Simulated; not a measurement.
Reactions of `C#C[SiH2][AlH][SiH3]`.

Isolated molecules relaxed with PBE0-D4/def2-TZVP; ΔE leaves out vibrations. CCSD(T)/CBS is the MP2 limit (def2-TZVPP, def2-QZVPP) plus CCSD(T) − MP2 in def2-TZVPP, frozen cores. This one scheme is used for every species. For Ge outer-core shells are correlated without core-valence functions, which leaves a few kJ/mol of doubt a bond. Scalar relativity is left out up to krypton. One conformer a species, not always the lowest.

```json
{"reaction": "`C#C[SiH2][AlH][SiH3]` + H₂S → `C#C[SiH2]S` + `[AlH2][SiH3]`", "CCSD/CBS(def2) (kJ/mol)": "-42"}
{"reaction": "`C#C[SiH2][AlH][SiH3]` + `OCCO` → `OCCO[SiH3]` + `C#C[SiH2][AlH2]`", "CCSD/CBS(def2) (kJ/mol)": "-76"}
{"reaction": "`C#C[SiH2][AlH][SiH3]` + `[SiH3]S` → `[SiH3][AlH][S][SiH3]` + `C#C[SiH3]`", "CCSD/CBS(def2) (kJ/mol)": "-121"}
{"reaction": "`C#C[SiH2][AlH][SiH3]` + `F[SiH](F)Cl` → `F[Si](F)([SiH3])Cl` + `C#C[SiH2][AlH2]`", "CCSD/CBS(def2) (kJ/mol)": "22"}
{"reaction": "`C#C[SiH2][AlH][SiH3]` + `F[SiH](F)S` → `F[SiH](F)S[SiH3]` + `C#C[SiH2][AlH2]`", "CCSD/CBS(def2) (kJ/mol)": "-47"}
{"reaction": "`C#C[SiH2][AlH][SiH3]` + `[SiH3]S` → `C#C[SiH2]S[SiH3]` + `[AlH2][SiH3]`", "CCSD/CBS(def2) (kJ/mol)": "-52"}
{"reaction": "`C#C[SiH2][AlH][SiH3]` + HCl → `[SiH3][AlH][Cl]` + `C#C[SiH3]`", "CCSD/CBS(def2) (kJ/mol)": "-162"}
{"reaction": "`C#C[SiH2][AlH][SiH3]` + `[OH][GeH]([OH])[Cl]` → `[OH][Ge]([OH])([SiH3])[Cl]` + `C#C[SiH2][AlH2]`", "CCSD/CBS(def2) (kJ/mol)": "-5"}
{"reaction": "`C#C[SiH2][AlH][SiH3]` + `F[CH2][AlH2]` → `C#C[SiH2][CH](F)[AlH2]` + `[AlH2][SiH3]`", "CCSD/CBS(def2) (kJ/mol)": "3"}
{"reaction": "`C#C[SiH2][AlH][SiH3]` + `B[SiH2]C` → `B[SiH2]C[SiH3]` + `C#C[SiH2][AlH2]`", "CCSD/CBS(def2) (kJ/mol)": "12"}
```

(1) Give the CCSD(T)/CBS values in the same order. (Estimate.)

Largest T1 diagnostic: 0.015, for `C#C[SiH2][AlH][SiH3]`.

Answers

(1) Computed: -32, -64, -113, 31, -38, -44, -151, 3, 8, 21 kJ/mol.

Wall-clock times of runs on species here (2 to 13 atoms): PBE0-D4/def2-TZVPP single point (23 runs), 0.2 to 6.5 s each; MP2/def2-QZVPP single point (18 runs), 4.9 to 40 s each; PBE0-D4/def2-TZVP relaxation (23 runs), 0.6 s to 3.1 min each; PBE0-D4/def2-TZVP vibrational analysis (17 runs), 1.5 s to 4.1 min each. They ran on 2 to 4 threads of various AMD EPYC and Arm Neoverse processors (where recorded). Some hosts were shared with other jobs. The program was a development build.
